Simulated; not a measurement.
`B[SiH2]CCl` + `[SiH3][NH][AlH][Cl]` → `B[NH][AlH][Cl]` + `[SiH3][SiH2]CCl`  (redistribution)

Program: an electronic-structure code. Geometries: PBE0-D4/def2-TZVP. ΔE: electronic, gas phase. CCSD(T)/CBS is the MP2 limit (def2-TZVPP, def2-QZVPP) plus CCSD(T) − MP2 in def2-TZVPP, frozen cores. One conformer a species, not always the lowest. Close contacts that the SMILES don't draw, and that count in the energies: Cl···B 2.22 Å in `B[SiH2]CCl`; H···Al 1.99 Å in `B[NH][AlH][Cl]`.

```json
{"species": "`B[SiH2]CCl`", "CCSD(T)/CBS(def2) energy (Eh)": "-815.27148"}
{"species": "`[SiH3][NH][AlH][Cl]`", "CCSD(T)/CBS(def2) energy (Eh)": "-1048.70845"}
{"species": "`B[NH][AlH][Cl]`", "CCSD(T)/CBS(def2) energy (Eh)": "-783.82691"}
{"species": "`[SiH3][SiH2]CCl`", "CCSD(T)/CBS(def2) energy (Eh)": "-1080.18853"}
```

**Question.** Work out ΔE.

**Answer.** ΔE = (-783.82691) + (-1080.18853) − (-815.27148) − (-1048.70845) = -0.03551 Eh = -93.2 kJ/mol.

Largest T1 diagnostic among the species: 0.012.

In def2-TZVPP, CCSD(T) changes the Hartree–Fock value by +5.8 kJ/mol (the triples alone add +1.2 kJ/mol) and MP2 changes it by +11.9 kJ/mol. The D4 term adds +4.5 kJ/mol with B3LYP and +2.1 kJ/mol with PBE0; it sums over pairs of atoms, weighted by their polarisabilities, and B3LYP, whose exchange is more repulsive, gets the larger term.

B3LYP here is the variant with VWN-RPA as its local correlation; programs differ in this.

Wall-clock times of runs on species here (8 to 11 atoms): PBE0-D4/def2-TZVPP single point (4 runs), 2.2 to 5.5 s each on 2 to 4 threads; PBE0-D4/def2-TZVP vibrational analysis (3 runs), 60 s to 3.2 min each on 2 threads. They ran on various Arm Neoverse and Intel Xeon processors. The hosts were shared, and the program was a development build.
